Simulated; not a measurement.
Species: Sm V. Configuration: [Xe] 4f4 (the NIST ground configuration). Method: Dirac Kohn-Sham, PBE, spin-unpolarised, spherical densities, point nucleus; open shells fill j = l - 1/2 first; computed with a radial shooting solver on a logarithmic mesh with Libxc functionals.

Radial electron density D(r) = 4 pi r^2 rho(r):

r (bohr),D(r) (e/bohr)
0.0009372,3.300
0.001082,4.189
0.00124,5.235
0.001432,6.608
0.001654,8.310
0.00191,10.41
0.002206,12.97
0.002548,16.06
0.002919,19.55
0.003371,23.89
0.003893,28.95
0.004496,34.73
0.005192,41.19
0.005996,48.21
0.00687,55.17
0.007934,62.59
0.009163,69.65
0.01058,75.84
0.01222,80.61
0.01411,83.49
0.01617,84.21
0.01867,82.93
0.02157,80.07
0.02491,76.72
0.02876,74.37
0.03295,74.51
0.03806,78.20
0.04395,85.55
0.05076,95.08
0.05862,103.9
0.0677,108.5
0.07757,107.0
0.08958,99.50
0.1035,89.45
0.1195,82.27
0.138,82.04
0.1594,88.16
0.1826,94.43
0.2108,94.07
0.2435,82.58
0.2812,63.51
0.3248,46.06
0.3721,38.15
0.4297,39.34
0.4963,43.83
0.5731,44.07
0.6619,37.66
0.7644,27.82
0.8758,19.61
1.011,14.23
1.168,11.56
1.349,9.699
1.558,7.461
1.799,4.902
2.061,2.765
2.381,1.230
2.749,0.4362
3.175,0.1197
3.667,0.02441
4.235,0.003542
4.852,0.0004026

D(r) has 4 maxima, at r = 0.0159, 0.0699, 0.196, 0.538 bohr, and minima at 0.0307, 0.128, 0.390 bohr, inside which lie 2.02, 11.14, 29.21 electrons.

The run behind this took 0.16 s of wall time on one thread (processor not recorded).
